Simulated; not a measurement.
Species: AlHClF, charge 0, singlet. AlHClF (SMILES [F][AlH][Cl]).
B3LYP-D3(BJ)/def2-TZVP minimum from the program:
```
Al
F 1 1.6458
H 1 1.5554 2 119.79
Cl 1 2.0873 3 122.41 2 180.00
```

Atomisation energy term by term, kcal/mol (programs: the program). Radicals and triplets start from unrestricted determinants; spin-orbit coupling is neglected. Correlated methods leave the cores frozen. Rows without X2C or -DK are non-relativistic. CBS(X,Y): correlation extrapolated as X^-3, Hartree-Fock from the larger set (Q,5: extrapolated as (X+1)exp(-9√X)). A bracket is a step between two methods taken in the basis named. '+ core + X2C': CCSD(T) terms for core correlation (cc-pwCVTZ, 1s frozen past Ne) and scalar relativity (cc-pVTZ-DK). Where a partner has so few electrons that a lower coupled-cluster level is exact, that level stands in.

```json
[
 {"term": "Hartree-Fock", "basis": "CBS(cc-pV(Q+d)Z,cc-pV(5+d)Z)", "kcal/mol": "248.04"},
 {"term": "CCSD correlation", "basis": "CBS(cc-pV(Q+d)Z,cc-pV(5+d)Z)", "kcal/mol": "69.09"},
 {"term": "(T)", "basis": "CBS(cc-pV(Q+d)Z,cc-pV(5+d)Z)", "kcal/mol": "5.43"},
 {"term": "CCSDT(Q) - CCSD(T)", "basis": "cc-pV(T+d)Z", "kcal/mol": "-0.12"},
 {"term": "core correlation", "basis": "cc-pwCVTZ", "kcal/mol": "-0.66"},
 {"term": "scalar relativity", "basis": "X2C, cc-pVTZ-DK", "kcal/mol": "-0.95"},
 {"term": "minus zero-point energy", "basis": "B3LYP-D3(BJ)/def2-TZVP, harmonic", "kcal/mol": "-6.79"},
 {"term": "sum: D0", "basis": "", "kcal/mol": "314.0"}
]
```

The step beyond CCSD(T) by other levels: CCSDT(Q) in cc-pV(D+d)Z 0.30 kcal/mol.
